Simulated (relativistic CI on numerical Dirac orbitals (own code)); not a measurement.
# Sensitivity of the levels of Fl⁶²⁺ to α and to the nuclear radius

Method of calculation: Dirac-Coulomb-Breit CI, KLI orbitals optimised for each configuration, derivatives by finite differences, unscaled Slater integrals, QED left out (own radial code, finite nucleus).

Configurations in the expansion (outside the closed core [Kr] 4d10): 4f6, 4f5 5s, 4f4 5s2. Levels of other configurations are missing.

With x = (α/α₀)² − 1 an excitation energy changes as ω = ω₀ + qx; K = 2q/ω₀ is the relative enhancement. Terms are leading LS components, so labels can repeat. The field-shift factor is F = δν/δ⟨r²⟩ for the transition from the lowest level.

Lowest level 4f6 3P_0.

```csv
Level,ω₀ (cm⁻¹),q (cm⁻¹),F (GHz/fm²)
4f6 5D_1,329197,349600,153
4f6 3K_6,412070,335800,157
4f6 5D_2,422164,359800,166
4f6 3F_3,454563,356000,167
4f6 3G_4,480357,357400,170
4f6 3H_5,483437,353800,169
4f6 7F_0,689714,697700,309
4f6 5D_2,696829,681300,304
4f6 5G_6,733387,688100,311
4f6 7F_3,744929,699800,315
4f6 3K_7,763382,679800,311
4f6 7F_1,770924,705500,319
4f6 7F_4,771703,700500,318
```

At this charge energies of transitions that change n are usually good to better than 1 %, and those within a shell (Δn = 0) to a few per cent.

**Question.** Which transition from the lowest level has the largest |K|?

**Answer.** 4f6 5D_1 at 329197 cm⁻¹, K = 2.12.
